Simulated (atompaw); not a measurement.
Building the PAW (atompaw) potential for dysprosium (LDA (PW92), scalar-relativistic).

atompaw 4.2.0.5 input, output lines left out:

```
Dy 66
LDA-PW scalarrelativistic loggrid 2001 logderivrange -2 5 176
6 6 5 4 0 0
6 0 1.75
6 1 0
5 2 0
4 3 10
0 0 0
c
c
c
c
c
v
c
c
c
c
v
c
c
v
v
3
3.00 2.75 2.35 1.65
y
0.25
n
y
4.35
n
y
1.05
n
y
1.3
n
custom polynom vanderbiltortho sinc
bessel
2.70
3.00
3.00
3.00
3.00
3.00
0.95
0.95
```

All-electron outer shells of the reference configuration (LDA (PW92), scalar-relativistic, ld1.x):

```csv
shell,level (eV),outermost node (bohr),outermost maximum (bohr)
5s,-50.59,0.63,1.16
5p,-27.00,0.67,1.33
6s,-5.13,1.57,3.35
4f,-4.83,–,0.54
5d,-2.67,0.76,2.11
6p,-2.22,1.92,4.59
```

Problem. Is a potential produced?

Solution. No. atompaw 4.2.0.5 stopped with "atompaw: The overlap operator has at least one negative eigenvalue!": the overlap operator built from these waves and projectors is not positive definite.

The atompaw run behind this lasted 15 s of wall time on one thread (processor not recorded).
